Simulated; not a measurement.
Consider the formal exchange of groups at the Nb–Cl bond: `[CH3][Nb]([F])(=[S])[Cl]` + `CC/C=C(/O)F` → `[CH3][Nb]([OH])([F])=[S]` + `CC/C=C(\F)Cl`.

Computed with an electronic-structure code on PBE0-D4/def2-TZVP structures; ΔE is electronic, products minus reactants. CCSD(T)/CBS is the MP2 limit (def2-TZVPP, def2-QZVPP) plus CCSD(T) − MP2 in def2-TZVPP, frozen cores. Double bonds are as drawn, so ΔE can hold a change between cis and trans. DFT in def2-TZVPP. Elements past krypton have def2 core potentials. For Nb outer-core shells are correlated without core-valence functions, which leaves a few kJ/mol of doubt a bond. Each species was taken in one conformer, which may not be the lowest.

`[CH3][Nb]([F])(=[S])[Cl]`:

Z-matrix (Å, degrees):
```
C
Nb 1 2.118
H 1 1.094 2 110.4
H 1 1.094 2 110.8 3 120.2
H 1 1.097 2 108.1 3 -119.7
F 2 1.853 1 107.6 3 -177.3
S 2 2.126 1 103.4 3 -60.2
Cl 2 2.276 1 107.2 3 56.9
```

`CC/C=C(/O)F`:

Z-matrix (Å, degrees):
```
C
C 1 1.525
H 1 1.092 2 110.9
H 1 1.093 2 111.1 3 -120.4
H 1 1.093 2 111.1 3 119.6
C 2 1.492 1 112.6 3 -61.6
H 2 1.096 1 109.0 3 177.0
H 2 1.092 1 109.8 3 60.9
C 6 1.321 2 125.0 1 118.8
H 6 1.084 2 119.3 1 -61.2
O 9 1.338 6 125.9 2 175.8
F 9 1.342 6 122.5 2 -2.1
H 11 0.963 9 108.9 6 156.6
```

`[CH3][Nb]([OH])([F])=[S]`:

Z-matrix (Å, degrees):
```
C
Nb 1 2.132
H 1 1.097 2 108.5
H 1 1.093 2 111.4 3 120.1
H 1 1.094 2 110.2 3 -119.6
O 2 1.871 1 106.3 3 -61.4
F 2 1.864 1 108.0 3 62.0
S 2 2.138 1 104.4 3 -178.5
H 6 0.959 2 132.3 1 -114.6
```

`CC/C=C(\F)Cl`:

Z-matrix (Å, degrees):
```
C
C 1 1.525
H 1 1.092 2 110.9
H 1 1.092 2 110.8 3 120.2
H 1 1.093 2 111.2 3 -119.9
C 2 1.492 1 112.2 3 61.8
H 2 1.096 1 109.2 3 -177.6
H 2 1.092 1 110.1 3 -60.9
C 6 1.321 2 124.5 1 -118.6
H 6 1.084 2 118.8 1 60.3
F 9 1.329 6 123.1 2 -0.8
Cl 9 1.711 6 125.3 2 179.3
```

```tsv
level	ΔE (kJ/mol)
PBE0-D4	36.1
PBE	30.5
PBE0	36.3
CCSD/def2-TZVPP	33.7
```

Q: What does CCSD(T)/CBS give? (Best estimate.)

A: The calculation gave: +31.8 kJ/mol. The listed levels differ from it by 4.3, -1.3, 4.5, 1.9 kJ/mol.

Largest T1 diagnostic among the species: 0.023, so the coupled-cluster value is less sure than usual.

In def2-TZVPP, CCSD(T) changes the Hartree–Fock value by −10.4 kJ/mol (the triples alone add −0.2 kJ/mol) and MP2 changes it by −3.6 kJ/mol. From PBE to PBE0 (25 % exact exchange), in def2-TZVPP and without D4, ΔE moves by +5.8 kJ/mol.

CCSD(T)/CBS has its own doubt, a few kJ/mol and more with outer-core shells, so smaller differences from it don't rank the levels.

Wall times of runs on species here (8 to 13 atoms): PBE0-D4/def2-TZVPP single point (4 runs), 1.4 to 4 s each; MP2/def2-QZVPP single point (4 runs), 7 to 31 s each; PBE0-D4/def2-TZVP relaxation (4 runs), 8 to 66 s each; PBE0-D4/def2-TZVP vibrational analysis (2 runs), 58 s to 2.2 min each; CCSD(T)/def2-TZVPP single point (4 runs), 86 s to 6.3 min each. They ran on 4 threads of Arm Neoverse V1 or Arm Neoverse V2 (where recorded). Some hosts were shared, so the times are rough. The program was a development build.
